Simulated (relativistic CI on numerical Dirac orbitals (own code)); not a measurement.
# One change at a time: Cm⁴⁴⁺

Base calculation: Dirac-Coulomb-Breit CI, separate exchange-only KLI orbitals for each configuration, model QED (radiative potential, 1s self-energy scaled to tabulated hydrogen-like ionisation energies), unscaled Slater integrals.

Configurations in the expansion (outside the closed core [Ar] 3d10): 4s2.4p6.4d10.4f6, 4s2.4p6.4d9.4f7, 4s2.4p6.4d10.4f5.5s, 4s2.4p5.4d10.4f7, 4s2.4p6.4d10.4f5.5p, 4s2.4p6.4d10.4f4.5s2, 4s2.4p6.4d10.4f4.5s.5p, 4p6.4d10.4f8, 4s2.4p6.4d10.4f5.6p. Levels of other configurations are missing.

Variants: (1) Breit term removed. Shifts of the energy above 4s2.4p6.4d10.4f6 3P_0, in cm⁻¹, for the lowest level and the first level of each name with at least 55 % of one term (blank where a level changes its place among those of its configuration and J or its character, or is not in the variant):

```csv
Level,Base,Δ(1)
4s2.4p6.4d10.4f6 3P_0,0,0
4s2.4p6.4d10.4f6 7F_0,232638,+9224
4s2.4p6.4d10.4f6 5D_0,375732,+13027
4s2.4p6.4d10.4f6 3O_11,449288,+29627
```

At this charge energies of transitions that change n are usually good to better than 1 %, and those within a shell (Δn = 0) to a few per cent.

Ionisation energy from the two ground configurations alone: base 2190.07 eV; Breit term removed 2191.11 eV. The NIST ASD value (theoretical) is 2160 eV.

LS names give the leading component of a level, which can be under half, so a name can repeat, a term be missing and a line seem to break the LS rules.

Run times: of two timed runs behind this, the shorter needed 13 s of wall time and the longer 16 s, on one thread (processor not recorded).
